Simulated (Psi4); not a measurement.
Input for Psi4:
```
memory 2 GB

molecule mol {
0 1
  Si    1.469501    0.675243   -0.004315
  C     0.249959   -0.773362   -0.140745
  Si   -1.582865   -0.324499    0.068147
  H     2.839701    0.182994   -0.185178
  H     1.181014    1.668952   -1.040543
  H     1.358676    1.297376    1.316715
  H     0.513805   -1.524899    0.604684
  H     0.384534   -1.254531   -1.110514
  H    -1.982528    0.632796   -0.965442
  H    -1.804865    0.261220    1.391816
  H    -2.402995   -1.534148   -0.060719
}

set basis def2-sv(p)
set reference rks

energy('cam-b3lyp')
print_variables()
```

Task: Estimate the total energy that CAM-B3LYP/def2-SV(P) run with Psi4 returns for this input.

Result: -621.643871 Ha

Task: Estimate the nuclear repulsion energy that CAM-B3LYP/def2-SV(P) returns for this input.

Result: 150.4499 Eh

Task: Predict the number of basis functions from CAM-B3LYP/def2-SV(P).

Result: 66

Task: Give the dipole moment at the level CAM-B3LYP/def2-SV(P).

Result: 0.64 D
